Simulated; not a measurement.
Reactions of Al2H6SSi, SMILES `[AlH2][S][AlH][SiH3]`.

Calculated with an electronic-structure code (gas phase, PBE0-D4/def2-TZVP geometries, no zero-point term in ΔE). CCSD(T)/CBS is the MP2 limit (def2-TZVPP, def2-QZVPP) plus CCSD(T) − MP2 in def2-TZVPP, frozen cores. This one scheme is used for every species. Double bonds are as drawn, so ΔE can hold a change between cis and trans. DFT in def2-TZVPP. B3LYP here is the variant with VWN-RPA as its local correlation; programs differ in this. Elements past krypton have def2 core potentials. For As, Se, Te outer-core shells are correlated without core-valence functions, which leaves a few kJ/mol of doubt a bond. Scalar relativity is left out up to krypton. Each species was taken in one conformer, which may not be the lowest. Close contacts that the SMILES don't draw, and that count in the energies: H···Al 2.01 Å in `[AlH2][S][AlH][SiH3]`.

| reaction | B3LYP-D4 (eV) |
| --- | --- |
| `[AlH2][S][AlH][SiH3]` + `N=C[SeH]` → `[AlH2]/[N]=C\[SeH]` + `[SiH3][AlH][SH]` | 0.15 |
| `[AlH2][S][AlH][SiH3]` + H₂ → `[AlH2][SiH3]` + `[AlH2][SH]` | 1.12 |
| `[AlH2][S][AlH][SiH3]` + `O[SiH2][TeH]` → `O[SiH]([SiH3])[TeH]` + `[AlH2][S][AlH2]` | 0.05 |
| `[AlH2][S][AlH][SiH3]` + `O[SiH3]` → `[SiH3][O][AlH][SiH3]` + `[AlH2][SH]` | -0.45 |
| `[AlH2][S][AlH][SiH3]` + `CNC` → `C[N](C)[AlH2]` + `[SiH3][AlH][SH]` | 0.23 |
| `[AlH2][S][AlH][SiH3]` + `[SiH3]N[SiH3]` → `[AlH2][N]([SiH3])[SiH3]` + `[SiH3][AlH][SH]` | 0.16 |
| `[AlH2][S][AlH][SiH3]` + `O[AsH2]` → `O[AsH][SiH3]` + `[AlH2][S][AlH2]` | -0.15 |
| `[AlH2][S][AlH][SiH3]` + `[NH2][AlH][OH]` → `[OH][AlH][NH][SiH3]` + `[AlH2][S][AlH2]` | -0.44 |
| `[AlH2][S][AlH][SiH3]` + `F/C=C\S` → `F/C=C/[S][AlH2]` + `[SiH3][AlH][SH]` | 0.26 |
| `[AlH2][S][AlH][SiH3]` + `N[SiH2]S` → `N[SiH2][S][AlH2]` + `[SiH3][AlH][SH]` | -0.08 |

Task: Give the CCSD(T)/CBS values in the same order. (Best estimate.)

Result: the program gave: 0.34, 1.23, 0.11, -0.32, 0.34, 0.23, -0.09, -0.40, 0.26, -0.01 eV.

Largest T1 diagnostic: 0.013, for `[AlH2][S][AlH][SiH3]`.

Wall-clock times of runs on species here (2 to 12 atoms): PBE0-D4/def2-TZVPP single point (24 runs), 0.05 to 8.5 s each on 2 to 4 threads; CCSD(T)/def2-QZVPP single point (6 runs), 0.15 to 59 s each on 2 threads, plus one NVIDIA H100 GPU for 4 of the runs; PBE0-D4/def2-TZVP relaxation (24 runs), 0.15 s to 3.4 min each on 2 to 4 threads; PBE0-D4/def2-TZVP vibrational analysis (22 runs), 0.15 s to 5.2 min each on 2 to 4 threads. They ran on various Arm Neoverse and Intel Xeon processors (where recorded). Some hosts and some GPUs were shared with other jobs. The program was a development build.
